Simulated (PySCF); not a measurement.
These 2 structures share the formula C5H13AlN2. Theory: PBE0-D3(BJ)/def2-SVP geometry optimisation, gas phase in PySCF 2.14.0. One conformer each; no zero-point energy, no entropy. No frequencies were run at this level. Point groups hold within 0.08 Å.

Question: Rank from lowest to highest electronic energy at this level (kcal/mol).
A. `C[N]1C=[N](C)->[Al]1([CH3])[CH3]` (AlMe2(fmdMe))
B. `[CH3:1][N+:2]([CH3:3])([AlH3-:4])[CH2:5][CH2:6][C:7]#[N:8]` with C1–N2–C5–C6 172°, N2–C5–C6–C7 177°

Answer: A (0.0), B (62.1).

| SMILES | E (Eh) | E rel (kcal/mol) | dipole (D) | point group | A, B, C (MHz) |
| --- | --- | --- | --- | --- | --- |
| C[N]1C=[N](C)->[Al]1([CH3])[CH3] | -549.59037 | 0.0 | 3.06 | – | 1551, 1503, 1095 |
| C[N+](C)([AlH3-])CCC#N | -549.49138 | 62.1 | 5.01 | C1 | 2695, 890.3, 799.6 |

Cost: of two timed runs behind this (PBE0-D3(BJ)/def2-SVP geometry optimisation), the shorter took 1.8 min of wall time and the longer 4.1 min, on 1 to 2 threads of Arm Neoverse N1 or Intel Xeon Platinum 8259CL. Shared hosts.
